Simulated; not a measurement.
Program: an electronic-structure code.

input.yaml

```yaml
crystal:
  periodic: [false, false, false]
  atoms:
    - { symbol: C, position_ang: [-1.921911, -0.510034, 0.80377] }
    - { symbol: Al, position_ang: [-0.332153, 0.543532, 1.275637] }
    - { symbol: B, position_ang: [1.368036, 0.602635, -0.093398] }
    - { symbol: C, position_ang: [1.419726, -0.150249, -1.4678] }
    - { symbol: F, position_ang: [2.433974, 1.330267, 0.253489] }
    - { symbol: H, position_ang: [-1.652567, -1.529004, 0.475138] }
    - { symbol: H, position_ang: [-2.443886, -0.046655, -0.053826] }
    - { symbol: H, position_ang: [-2.653675, -0.598852, 1.621828] }
    - { symbol: H, position_ang: [-0.322313, 1.35726, 2.654377] }
    - { symbol: H, position_ang: [2.36692, -0.024864, -2.015484] }
    - { symbol: H, position_ang: [0.58677, 0.197864, -2.105356] }
    - { symbol: H, position_ang: [1.228079, -1.2271, -1.314474] }
basis:
  gaussian: { orbitals: def2-SVP }
hamiltonian:
  xc: pbe0
  dispersion: d4
neb:
  order_check: false
  images: 5
  f_tol: 0.05
  max_iterations: 8
  spring: 50.0
  final_atoms:
    - { symbol: H, position_ang: [1.1691975, -1.13825191, -1.43850364] }
    - { symbol: H, position_ang: [0.53874239, 0.35060835, -2.11125655] }
    - { symbol: H, position_ang: [2.31532821, 0.09399157, -2.07405454] }
    - { symbol: H, position_ang: [-0.20615781, 1.12608174, 2.77048506] }
    - { symbol: H, position_ang: [-2.32097166, -0.17322383, -0.14108844] }
    - { symbol: H, position_ang: [-1.68148456, -1.60419864, 0.66169146] }
    - { symbol: H, position_ang: [-2.71803243, -0.47938022, 1.56944268] }
    - { symbol: F, position_ang: [2.44139593, 1.30681793, 0.26817154] }
    - { symbol: C, position_ang: [1.3771319, -0.05662928, -1.51718416] }
    - { symbol: B, position_ang: [1.36538183, 0.60129663, -0.09427627] }
    - { symbol: Al, position_ang: [-0.29005145, 0.45274423, 1.32085111] }
    - { symbol: C, position_ang: [-1.91347984, -0.53505657, 0.81962274] }
  initial_path: idpp
```

Command:

```bash
$ dft run input.yaml --threads 2 --pin off --max-ram 3072MiB --backend cpu --events-out ev --progress --plain --runs-dir out
```

Question: What does the program answer?

Answer: The program refused the input.

```
Error: 10 input errors — fix all and re-run
  1. invalid value for `neb.final_atoms`: atom 0 is H but atom 0 of crystal.atoms is C — the final endpoint must list the same atoms in the same order
  2. invalid value for `neb.final_atoms`: atom 1 is H but atom 1 of crystal.atoms is Al — the final endpoint must list the same atoms in the same order
  3. invalid value for `neb.final_atoms`: atom 2 is H but atom 2 of crystal.atoms is B — the final endpoint must list the same atoms in the same order
  4. invalid value for `neb.final_atoms`: atom 3 is H but atom 3 of crystal.atoms is C — the final endpoint must list the same atoms in the same order
  5. invalid value for `neb.final_atoms`: atom 4 is H but atom 4 of crystal.atoms is F — the final endpoint must list the same atoms in the same order
  6. invalid value for `neb.final_atoms`: atom 7 is F but atom 7 of crystal.atoms is H — the final endpoint must list the same atoms in the same order
  7. invalid value for `neb.final_atoms`: atom 8 is C but atom 8 of crystal.atoms is H — the final endpoint must list the same atoms in the same order
  8. invalid value for `neb.final_atoms`: atom 9 is B but atom 9 of crystal.atoms is H — the final endpoint must list the same atoms in the same order
  9. invalid value for `neb.final_atoms`: atom 10 is Al but atom 10 of crystal.atoms is H — the final endpoint must list the same atoms in the same order
 10. invalid value for `neb.final_atoms`: atom 11 is C but atom 11 of crystal.atoms is H — the final endpoint must list the same atoms in the same order
```

Timing: the PBE0-D4/def2-SVP path search behind this (12 atoms in its input) lasted 0.02 s of wall time on 2 threads of Arm Neoverse V2. The host was shared, and the program was a development build.
